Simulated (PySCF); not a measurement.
## Substituent chemical shifts

Parent skeleton `[CH3:1][SiH2:2][NH:3][SiH2:4][F:5]`; one hydrogen on atom 1 is replaced by X. Hydrogens on one atom are averaged.

Theory: geometry from GFN2-xTB, σ from GIAO-PBE0/pcSseg-1, in PySCF 2.14.0 with density-fitted response routines (non-relativistic, one averaged value for each set of equivalent atoms, no solvent model, one conformer).

Chemical shifts δ = σref − σ; TMS for 13C (σref 186.93), 29Si (σref 349.16), 1H (σref 31.72); 15N (σref 267.73) vs NH3; 19F (σref 170.95) against CFCl3, all at this level.

Parent (X = H): C1 -4.7, Si2 -34.4, N3 16.6, Si4 -11.1, F5 -202.7, H(C1) 0.30, H(Si2) 5.04, H(Si4) 5.34 ppm. Effects are Δδ = δ(X) − δ(H), positive for deshielding.

(1) Order these by the shift of Si2, most shielded first.
A. X = CHF2
B. X = CH2NH2
C. X = CH2SiH3
D. X = N=CH2

(2) Order these by the shift of Si4, most shielded first.
A. X = CHF2
B. X = N=CH2
C. X = cPr

## Answers

(1) A (-6.0 ppm), B (-4.1 ppm), D (-0.6 ppm), C (+2.7 ppm).

(2) B (-6.3 ppm), C (-3.1 ppm), A (+1.1 ppm).

Unscaled 19F shifts against computed CFCl3 carry errors that often reach 10 to 50 ppm. Experimental scales use liquid or dissolved standards, which lie at an offset from isolated NH3 (liquid NH3: subtract about 20 ppm).

Cost: 7 timed runs behind this (PBE0/pcSseg-1 NMR shielding; inputs of 13 to 20 atoms) needed 35 to 83 s of wall time each (median 63 s), on one thread of Arm Neoverse N1. The hosts were shared with other jobs.
